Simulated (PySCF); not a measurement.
H2AlCl2FO (SMILES O.[F][Al]([Cl])[Cl]), singlet, geometry from GFN2-xTB (such geometries of metal compounds can be far from the true shape). Base run: HF/6-31G, polarisability (PySCF).

Here is a job for PySCF.
```python
from pyscf import gto, scf
from pyscf.prop import polarizability

mol = gto.M(
    atom='''
Al    0.256416   -0.006235   -0.024604
F     1.737761   -0.779343   -0.065652
Cl   -0.168029    0.998818    1.699763
Cl   -0.521087    0.501911   -1.841450
O    -0.729881   -1.733151    0.316282
H    -0.648958   -2.161101    1.175485
H    -0.770283   -2.390933   -0.386342
''',
    basis='6-31g',
    charge=0,
    spin=0,
    verbose=4,
)

mf = scf.RHF(mol)
mf.kernel()
alpha = mf.Polarizability().polarizability()[2, 2]
print('alpha_zz =', alpha)
```

Variants of this job, named by their change:

```json
[
 {"change": "base", "alpha_zz (bohr³)": "41.43", "basis functions": "61", "core-seconds (rough)": "2"},
 {"change": "functional = lda,vwn", "alpha_zz (bohr³)": "51.84", "basis functions": "61", "core-seconds (rough)": "10"},
 {"change": "finite field (a.u.) = 0.001; conv_tol = 1e-11", "alpha_zz (bohr³)": "41.43", "basis functions": "61", "core-seconds (rough)": "2"},
 {"change": "finite field (a.u.) = 0.005; conv_tol = 1e-11", "alpha_zz (bohr³)": "41.43", "basis functions": "61", "core-seconds (rough)": "2"},
 {"change": "basis = STO-3G", "alpha_zz (bohr³)": "23.61", "basis functions": "39", "core-seconds (rough)": "0.5"},
 {"change": "functional = pbe", "alpha_zz (bohr³)": "…", "basis functions": "61", "core-seconds (rough)": "10"},
 {"change": "functional = camb3lyp", "alpha_zz (bohr³)": "47.01", "basis functions": "61", "core-seconds (rough)": "40"},
 {"change": "basis = 6-31+G*", "alpha_zz (bohr³)": "49.10", "basis functions": "106", "core-seconds (rough)": "6"},
 {"change": "finite field (a.u.) = 2e-4; conv_tol = 1e-6", "alpha_zz (bohr³)": "41.24", "basis functions": "61", "core-seconds (rough)": "2"},
 {"change": "basis = def2-SVPD", "alpha_zz (bohr³)": "…", "basis functions": "…", "core-seconds (rough)": "20"},
 {"change": "finite field (a.u.) = 0.05; conv_tol = 1e-11", "alpha_zz (bohr³)": "42.18", "basis functions": "61", "core-seconds (rough)": "2"},
 {"change": "finite field (a.u.) = 0.001; conv_tol = 1e-6", "alpha_zz (bohr³)": "41.43", "basis functions": "61", "core-seconds (rough)": "2"}
]
```

### Question
What belongs in the gaps?

### Answer

- functional = pbe, alpha_zz (bohr³): 51.41
- basis = def2-SVPD, alpha_zz (bohr³): 55.33
- basis = def2-SVPD, basis functions: 140

Finite-field rows take the second difference of the energy in a field along z; a small field with loose convergence shows SCF noise divided by the square of the field, and a large one adds hyperpolarisability.
